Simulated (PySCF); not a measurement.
Someone meant to run PySCF with M06/def2-SV(P) on COS, triplet, geometry from GFN2-xTB (a higher spin typed on purpose: for a closed-shell molecule this is an excited state).

The PySCF input:
```python
from pyscf import gto, scf, dft

mol = gto.Mole()
mol.atom = '''
    O    -1.61038921   -0.05734526   -0.06614538
    C    -0.58674147    0.48825900    0.14288258
    S     1.02522266   -0.15442449   -0.02050827
'''
mol.basis = 'def2-sv(p)'
mol.spin = 2
mol.verbose = 4
mol.build()

mf = dft.UKS(mol)
mf.xc = 'm06'
mf.kernel
print('E =', mf.e_tot)
```

What the program printed (banner, timings and long lists left out):

```
PySCF version 2.14.0

[INPUT] verbose = 4
[INPUT] num. atoms = 3
[INPUT] num. electrons = 30
[INPUT] charge = 0
[INPUT] spin (= nelec alpha-beta = 2S) = 2
[INPUT] symmetry False subgroup None
[INPUT] Mole.unit = angstrom
[INPUT] Symbol           X                Y                Z      unit          X                Y                Z       unit  Magmom
[INPUT]  1 O     -1.610389210000  -0.057345260000  -0.066145380000 AA   -3.043194560855  -0.108366835942  -0.124996652605 Bohr   0.0
[INPUT]  2 C     -0.586741470000   0.488259000000   0.142882580000 AA   -1.108780684225   0.922675787854   0.270008944171 Bohr   0.0
[INPUT]  3 S      1.025222660000  -0.154424490000  -0.020508270000 AA    1.937390044098  -0.291819993026  -0.038755013589 Bohr   0.0

nuclear repulsion = 76.3740882155834
number of shells = 20
number of NR pGTOs = 84
number of NR cGTOs = 46
basis = def2-sv(p)
ecp = {}
E = 0
```

### Question
Why isn't this the intended calculation, and what should change?

### Answer
mf.kernel was named but not called. No SCF is run; the script ends without an error and prints an energy of 0. Mend: mf.kernel().
```diff
 mf.xc = 'm06'
-mf.kernel
-print('E =', mf.e_tot)
+mf.kernel()
```
The mended run converges to -511.13189 Eh.
